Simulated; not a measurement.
Reactions of Cl₂H₃NOSi, SMILES `N[Si](O)(Cl)Cl`.

Program: an electronic-structure code. Geometries: PBE0-D4/def2-TZVP. ΔE: electronic, gas phase. CBS: MP2 limit from def2 TZ/QZ plus the TZ coupled-cluster correction, frozen cores. This one scheme is used for every species. Open shells (•) are unrestricted, without spin–orbit coupling. For Ge outer-core shells are correlated without core-valence functions, which leaves a few kJ/mol of doubt a bond. Scalar relativity is left out up to krypton. One conformer a species, not always the lowest.

| reaction | CCSD(T)/CBS(def2) (kJ/mol) |
| --- | --- |
| `N[Si](O)(Cl)Cl` + `N[SiH](F)[SiH2][SiH3]` → `N[SiH](F)[Si](N)(Cl)Cl` + `O[SiH2][SiH3]` | 40 |
| `N[Si](O)(Cl)Cl` + HCl → `N[Si](Cl)(Cl)Cl` + H₂O | ? |
| `N[Si](O)(Cl)Cl` + `C=C[SiH2][GeH3]` → `C=C[Si](O)(Cl)Cl` + `N[SiH2][GeH3]` | 18 |
| `N[Si](O)(Cl)Cl` + `F[C](F)F`• → `N[Si]([O])(Cl)Cl`• + trifluoromethane | 63 |
| `N[Si](O)(Cl)Cl` + ethylene → `C=C[Si](N)(O)Cl` + HCl | ? |
| `N[Si](O)(Cl)Cl` + `[CH3][Al]1[CH]=[CH]1` → `C[Si](N)(O)Cl` + `[Cl][Al]1[CH]=[CH]1` | -57 |
| `N[Si](O)(Cl)Cl` + `C=NC(C)(N)F` → `C[Si](N)(Cl)Cl` + `C=NC(N)(O)F` | 104 |

(1) Fill in the missing values. (Best estimate.)

Largest T1 diagnostic: 0.024, for `N[Si]([O])(Cl)Cl`•.

Answers

(1) The program gave: `N[Si](O)(Cl)Cl` + HCl → `N[Si](Cl)(Cl)Cl` + H₂O: +13.1 kJ/mol; `N[Si](O)(Cl)Cl` + ethylene → `C=C[Si](N)(O)Cl` + HCl: +94.6 kJ/mol.

Wall times of runs on species here: PBE0-D4/def2-TZVP vibrational analysis (15 runs), 0.8 s to 3.2 min each. They ran on 2 to 4 threads of various AMD EPYC and Arm Neoverse processors (where recorded), plus one NVIDIA H100 GPU for one of the runs. Some shared hosts and GPUs; development build.
